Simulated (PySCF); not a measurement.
H7Si3, charge +1, singlet, at a GFN2-xTB geometry (a state made from the parent by changing its charge); HF/STO-3G run with PySCF.

PySCF was given this input:
```python
from pyscf import gto, scf

mol = gto.M(
    atom='''
Si    1.990211    0.488102   -0.275694
Si    0.029733   -0.831963   -0.187718
Si   -1.957022    0.312085    0.452843
H     3.427555    0.241644   -0.084158
H     2.003078    1.917550   -0.609494
H     0.090352   -1.378945   -1.557965
H     0.506348   -1.923927    0.684894
H    -3.047301   -0.656038    0.444103
H    -2.157227    1.388350   -0.516309
H    -1.703721    0.856233    1.786890
''',
    basis='sto-3g',
    charge=1,
    spin=0,
    verbose=4,
    symmetry=True,
)

mf = scf.RHF(mol)
mf.kernel()
mf.analyze()
```

It wrote (shortened):

```
PySCF version 2.14.0

[INPUT] verbose = 4
[INPUT] num. atoms = 10
[INPUT] num. electrons = 48
[INPUT] charge = 1
[INPUT] spin (= nelec alpha-beta = 2S) = 0
[INPUT] symmetry True subgroup None
[INPUT] Mole.unit = angstrom
[INPUT] Symbol           X                Y                Z      unit          X                Y                Z       unit  Magmom
[...]
nuclear repulsion = 180.355602325104
point group symmetry = C1
symmetry origin: [0. 0. 0.]
symmetry axis x: [1. 0. 0.]
symmetry axis y: [0. 1. 0.]
symmetry axis z: [0. 0. 1.]
num. orbitals of irrep A = 34
number of shells = 22
number of NR pGTOs = 102
number of NR cGTOs = 34
basis = sto-3g
ecp = {}

******** <class 'pyscf.scf.hf.RHF'> ********
method = RHF
initial guess = minao
damping factor = 0
level_shift factor = 0
DIIS = <class 'pyscf.scf.diis.CDIIS'>
diis_start_cycle = 1
diis_space = 8
diis_damp = 0
SCF conv_tol = 1e-09
SCF conv_tol_grad = None
SCF max_cycles = 50
direct_scf = True
direct_scf_tol = 1e-13
Set gradient conv threshold to 3.16228e-05
Initial guess from minao.
init E= -859.832859086747
[...]
cycle= 1 E= -860.662671573201  delta_E= -0.83  |g|= 0.229  |ddm|= 3.15
[...]
cycle= 2 E= -860.692794952169  delta_E= -0.0301  |g|= 0.0476  |ddm|= 0.515
[...]
cycle= 3 E= -860.69425518898  delta_E= -0.00146  |g|= 0.0119  |ddm|= 0.104
[...]
cycle= 4 E= -860.694381955534  delta_E= -0.000127  |g|= 0.00175  |ddm|= 0.0377
[...]
cycle= 5 E= -860.694385494226  delta_E= -3.54e-06  |g|= 0.000332  |ddm|= 0.00633
[...]
cycle= 6 E= -860.694385628267  delta_E= -1.34e-07  |g|= 4.06e-05  |ddm|= 0.00138
[...]
cycle= 7 E= -860.694385630144  delta_E= -1.88e-09  |g|= 7.61e-06  |ddm|= 0.000155
[...]
cycle= 8 E= -860.694385630219  delta_E= -7.55e-11  |g|= 2.02e-06  |ddm|= 2.8e-05
[...]
Extra cycle  E= -860.694385630226  delta_E= -6.59e-12  |g|= 1.07e-06  |ddm|= 5.37e-06
converged SCF energy = -860.694385630226
**** SCF Summaries ****
Total Energy =                        -860.694385630226066
Nuclear Repulsion Energy =             180.355602325104343
One-electron Energy =                -1547.974933264873471
Two-electron Energy =                  506.924945309543091
Two-electron Coulomb Energy =          570.416087730521667
DFT Exchange-Correlation Energy =      -63.491142420978576
HOMO-LUMO gap [eV] =                    11.997295772489116
**** MO energy ****
[...]
 ** Mulliken pop on meta-lowdin orthogonal AOs  **
 ** Mulliken pop  **
[...]
 ** Mulliken atomic charges  **
charge of    0Si =      0.72380
charge of    1Si =      0.37651
charge of    2Si =      0.51023
charge of    3H =     -0.05047
charge of    4H =     -0.07030
charge of    5H =     -0.09395
charge of    6H =     -0.09641
charge of    7H =     -0.08806
charge of    8H =     -0.10455
charge of    9H =     -0.10679

WARN: System has nonzero charge 1; the dipole moment is origin-dependent.
Location of origin: [0. 0. 0.]

Dipole moment(X, Y, Z, Debye):  4.43623,  1.05182, -0.58386
```
